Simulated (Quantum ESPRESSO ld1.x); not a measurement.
Ta I, configuration [Xe] 4f14 5d2 6s2 6p1 (not the ground configuration).

Method: scalar-relativistic Kohn-Sham, BLYP, spin-unpolarised, spherical densities, point nucleus; computed with ld1.x of Quantum ESPRESSO 7.5.

Energy parts (eV):
total: -424644.2
kinetic: 466669.2
electron-nucleus: -1048556.2
Hartree: 165837.6
exchange-correlation: -8594.8

Orbitals (lengths in bohr, moments of r in powers of bohr; r(max) is where P^2 peaks; r(90%) holds 90 % of the orbital's charge):
orbital,occ.,eigenvalue (eV),r(max),r(90%),<r^2>,<r>
1s,2,-67382.7,0.01167,0.0339,0.0004785,0.01866
2s,2,-11580.0,0.06684,0.122,0.007372,0.07894
2p,6,-10148.0,0.05476,0.115,0.006083,0.07056
3s,2,-2655.26,0.1886,0.300,0.04794,0.2048
3p,6,-2229.43,0.1865,0.306,0.04865,0.2049
3d,10,-1732.77,0.1519,0.288,0.04038,0.1856
4s,2,-543.925,0.4288,0.659,0.2376,0.4587
4p,6,-404.264,0.4495,0.709,0.2706,0.4877
4d,10,-225.600,0.4613,0.785,0.3174,0.5232
5s,2,-76.4964,0.9873,1.58,1.354,1.098
5p,6,-42.7166,1.122,1.88,1.879,1.287
4f,14,-28.1669,0.4410,1.07,0.5189,0.6387
6s,2,-6.8817,2.656,4.61,11.09,3.122
5d,2,-6.0370,1.547,3.30,5.190,2.074
6p,1,-2.1986,3.615,6.88,23.64,4.508

The highest occupied level is 6p at -2.199 eV. The density falls to 0.001 e/bohr^3 at r = 5.13 bohr.

The calculation behind this took 1.4 s of wall time on one thread (processor not recorded).
